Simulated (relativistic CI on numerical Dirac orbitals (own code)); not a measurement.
Computed by Dirac-Coulomb-Breit CI, KLI orbitals optimised for each configuration, model QED, unscaled Slater integrals (own radial code, finite nucleus).

Configurations in the expansion (outside the closed core [Kr] 4d10): 4f14.5s2.5p6, 4f14.5s2.5p5.5d, 4f14.5s2.5p5.5f, 4f14.5s.5p6.5d, 4f14.5s2.5p5.5g, 4f14.5s.5p6.5f, 4f14.5s2.5p5.6s, 4f14.5s.5p6.5g, 4f14.5s2.5p5.6p, 4f14.5s2.5p5.6d, 4f14.5s.5p6.6s, 4f13.5s2.5p6.5d, 4f14.5s2.5p5.6f, 4f14.5s.5p6.6p, 4f14.5p6.5d.5f, 4f14.5p6.5d2, 4f14.5p5.5d3, 4f14.5p5.5d2.5f, 4f14.5p5.5d2.5g, 4f14.5p5.5d2.6s, 4f14.5p6.5f2, 4f14.5p5.5d.5f2, 4f14.5p5.5f3, 4f14.5p5.5f2.5g, 4f14.5p5.5f2.6s, 4f14.5p6.5g2, 4f14.5p5.5d.5g2, 4f14.5p5.5f.5g2, 4f14.5p5.5g3, 4f14.5p5.5g2.6s. Double excitations out of closed p, d and f shells are left out; levels of such configurations are missing from the list, as are those of other unlisted configurations, and high levels can miss mixing partners. These lack a partner that the ground configuration has and come out too high: 4f14.5s2.5p5.6p, 4f14.5s2.5p5.6d, 4f13.5s2.5p6.5d, 4f14.5s2.5p5.6f.

At this charge energies of transitions that change n are usually good to better than 1 %, and those within a shell (Δn = 0) to a few per cent.

Outline of the computed level scheme of Hs XLI. Lowest level of each configuration: 4f14.5s2.5p6 1S_0 at 0.000 eV; 4f14.5s2.5p5.5d 3P°_0 at 147.948 eV; 4f14.5s2.5p5.5f 3D_1 at 380.425 eV; 4f14.5s2.5p5.6s 3P°_2 at 462.410 eV; 4f14.5s.5p6.5d 3D_1 at 470.115 eV; 4f14.5s2.5p5.6p 3P_1 at 514.370 eV; 4f14.5s2.5p5.5g 3F°_2 at 579.676 eV.

Some strong electric-dipole decays among the lowest 45 levels: 4f14.5s2.5p5.5d 3D°_1 → 4f14.5s2.5p6 1S_0 (6.9e+12 s⁻¹); 4f14.5s2.5p5.6s 1P°_1 → 4f14.5s2.5p6 1S_0 (4.2e+12 s⁻¹); 4f14.5s.5p6.5d 3D_2 → 4f14.5s2.5p5.5d 3F°_3 (3.2e+12 s⁻¹); 4f14.5s.5p6.5d 3D_3 → 4f14.5s2.5p5.5d 3F°_4 (3.0e+12 s⁻¹); 4f14.5s.5p6.5d 3D_1 → 4f14.5s2.5p5.5d 3P°_1 (2.5e+12 s⁻¹); 4f14.5s2.5p5.6p 3D_2 → 4f14.5s2.5p5.5d 3F°_3 (2.3e+12 s⁻¹); 4f14.5s.5p6.5d 3D_1 → 4f14.5s2.5p5.5d 3D°_2 (2.1e+12 s⁻¹); 4f14.5s2.5p5.5d 1P°_1 → 4f14.5s2.5p6 1S_0 (2.0e+12 s⁻¹).

LS names give the leading component of a level, which can be under half, so a name can repeat, a term be missing and a line seem to break the LS rules.

Cost: the run behind this took 4.9 s on one thread of Intel Xeon 6975P-C (Granite Rapids). The host was shared with other jobs.
